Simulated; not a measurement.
One start relaxed at several levels (unnamed code in def2-TZVP with def2 ECPs; PBE unrestricted, r2SCAN unrestricted, B3LYP (VWN5) unrestricted, PBE0 unrestricted): SbF3, multiplicity 1.

```xyz
4

Sb     0.0239     0.0350     0.8904
F     -1.2530    -0.9237    -0.3060
F     -0.2008     1.5479    -0.2913
F      1.4298    -0.6593    -0.2931
```
Charge 0, spin multiplicity 1.

Bonds are judged by distance (1.2 times the sum of covalent radii, 1.32 for bridging hydrogen, 1.5 where pieces are held stiffly; atoms across a flat four-ring of two O, N, S or halogen bridges, and doubly bridged s-block atoms, are not joined).

```csv
level,first stationary point,lowering from it (kcal/mol),final structure,point group,F–Sb bonds (Å),lowest mode (cm⁻¹),"rough cost (core-s, shared machine)"
PBE,minimum,0.0,"same bonds, pyramidal, angles summing to 286°",C3v,1.918,183,100
r2SCAN,minimum,0.0,"same bonds, pyramidal, angles summing to 283°",C3v,1.891,197,200
B3LYP (VWN5),minimum,0.0,"same bonds, pyramidal, angles summing to 285°",C3v,1.903,193,200
PBE0,minimum,0.0,"same bonds, pyramidal, angles summing to 284°",C3v,1.886,198,200
```

No other multiplicity that converged ends lower. At the end point <S²> = 0.00. Spin–orbit coupling is left out, which matters for heavy atoms.
